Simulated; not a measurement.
Reactions of `C[CH](N)[SbH2]`.

Calculated with an electronic-structure code (gas phase, PBE0-D4/def2-TZVP geometries, no zero-point term in ΔE). CBS: MP2 limit from def2 TZ/QZ plus the TZ coupled-cluster correction, frozen cores. This one scheme is used for every species. DFT in def2-TZVPP. def2 core potentials past Kr. For I, Sb outer-core shells are correlated without core-valence functions, which leaves a few kJ/mol of doubt a bond. One conformer a species, not always the lowest.

| reaction | CCSD(T)/CBS(def2) (kJ/mol) |
| --- | --- |
| `C[CH](N)[SbH2]` + H₂S → `CC(N)S` + stibine | 17 |
| `C[CH](N)[SbH2]` + HI → `[SbH2][I]` + `CCN` | -120 |
| `C[CH](N)[SbH2]` + `OBO` → `O[B](O)[SbH2]` + `CCN` | -14 |
| `C[CH](N)[SbH2]` + `C=S` → `S=[CH][SbH2]` + `CCN` | -12 |
| `C[CH](N)[SbH2]` + dimethylamine → `C[N](C)[SbH2]` + `CCN` | ? |

Fill in the missing values. (Best estimate.)

Computed: `C[CH](N)[SbH2]` + dimethylamine → `C[N](C)[SbH2]` + `CCN`: 0.0 kJ/mol.

Largest T1 diagnostic: 0.017, for `S=[CH][SbH2]`.

Wall times of runs on species here: PBE0-D4/def2-TZVP vibrational analysis (11 runs), 2.9 s to 3.2 min each. They ran on 2 to 4 threads of various AMD EPYC and Arm Neoverse processors (where recorded). Some shared hosts; development build.
